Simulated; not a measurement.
A search over several starts for the lowest SCF solution of C2H8CuP⁺, that is Cu(PMe2H)H with one electron fewer at the given spin, in a small basis.

```yaml
crystal:
  periodic: [false, false, false]
  atoms:
    - {symbol: Cu, position_ang: [0.756833, 0.054079, -2.315004]}
    - {symbol: P, position_ang: [0.540571, 0.024220, -0.123429]}
    - {symbol: C, position_ang: [-0.405733, 1.429890, 0.616126]}
    - {symbol: C, position_ang: [-0.281525, -1.470642, 0.589280]}
    - {symbol: H, position_ang: [1.730086, 0.067640, 0.682317]}
    - {symbol: H, position_ang: [0.101509, 2.382026, 0.364363]}
    - {symbol: H, position_ang: [-0.498426, 1.340586, 1.717063]}
    - {symbol: H, position_ang: [-1.416847, 1.452558, 0.163019]}
    - {symbol: H, position_ang: [-1.287019, -1.571857, 0.134414]}
    - {symbol: H, position_ang: [0.305620, -2.370993, 0.321144]}
    - {symbol: H, position_ang: [-0.381339, -1.409543, 1.691536]}
    - {symbol: H, position_ang: [0.836278, 0.072045, -3.840840]}
basis:
  gaussian: {orbitals: def2-SVP}
total_charge: 1
magnetization: {spin_polarized: true, initial_magnetization: 1}
hamiltonian: {xc: pbe0, dispersion: d4}
output: {orbitals: {seedname: orbitals}}
```

```sh
$ dft run in.yaml --threads 4 --pin off --events-out ev --progress --plain --max-ram 3916MiB
```

Shortened log:

```
Functional definition: PBE0
1218 factors; integrals over basis functions are off by at most 1.3e-3 eV
mean field evaluation 1: about -56084.9183 eV, gradient 6.8e1 eV
mean field evaluation 2: about -55680.8621 eV, gradient 3.2e2 eV
mean field evaluation 4: about -56098.6968 eV, gradient 2.9e1 eV
mean field evaluation 8: about -56102.3892 eV, gradient 5.1e-1 eV
mean field evaluation 16: about -56102.6013 eV, gradient 8.9e-3 eV
mean field evaluation 32: about -56102.2479 eV, gradient 1.7e0 eV
mean field -56102.60126934 eV, -2061.7325689391 hartree, gradient 3.9e-5 eV, S^2 0.752751; 4 other end points of the search recorded, 0 dependent functions left out
reference -56102.60132347 eV, -2061.7325709285 hartree; 32, 31 occupied and 85, 86 virtual orbitals, 1218 factors
Total energy: -56102.79950333 eV, -2061.7398539040 hartree
```

Run time 4.9 s (4 threads of Arm Neoverse V1 on a shared host).
